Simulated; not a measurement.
Program: an electronic-structure code. Geometries: PBE0-D4/def2-TZVP. ΔE: electronic, gas phase. CCSD(T)/CBS adds triple-zeta CCSD(T) − MP2 to the extrapolated MP2 energy (def2 sets, frozen cores). Functionals use def2-TZVPP. B3LYP here is the variant with VWN-RPA as its local correlation; programs differ in this. HSE06 is defined as in plane-wave codes. Each species was taken in one conformer, which may not be the lowest.

`BN([SiH3])[SiH2]C` + `OB1CO1` → `BOB1CO1` + `C[SiH2]N[SiH3]`  (ligand exchange at a B–N bond)

CCSD(T)/CBS gives +11.3 kJ/mol.

Another level gave +9.8 kJ/mol. Which?
A. B3LYP/def2-TZVPP
B. HSE06-D4/def2-TZVPP
C. SCS-MP2/def2-TZVPP
D. HF/def2-TZVPP

C. SCS-MP2/def2-TZVPP 9.8, HSE06-D4 16.2, B3LYP 3.0, HF/def2-TZVPP -11.3 kJ/mol.

Largest T1 diagnostic among the species: 0.015.

Leaving LDA and LC-ωPBE aside and taking each functional with its dispersion term where it has one, the values, not all of them listed here, spread over 14.5 kJ/mol, from BHLYP-D4 to revPBE-D4. LDA lies +8.8 kJ/mol from PBE without D4. In def2-TZVPP, CCSD(T) changes the Hartree–Fock value by +24.2 kJ/mol (the triples alone add +3.5 kJ/mol) and MP2 changes it by +26.3 kJ/mol. From BLYP to BHLYP (50 % exact exchange), in def2-TZVPP and without D4, ΔE moves by −4.2 kJ/mol.

CCSD(T)/CBS has its own doubt, a few kJ/mol and more with outer-core shells, so smaller differences from it don't rank the levels.

Wall times of runs on species here: PBE0-D4/def2-TZVP vibrational analysis (4 runs), 60 s to 1.8 min each. They ran on 2 to 4 threads of various AMD EPYC, Arm Neoverse and Intel Xeon processors, plus one NVIDIA H100 GPU for one of the runs. Shared hosts and GPUs; development build.
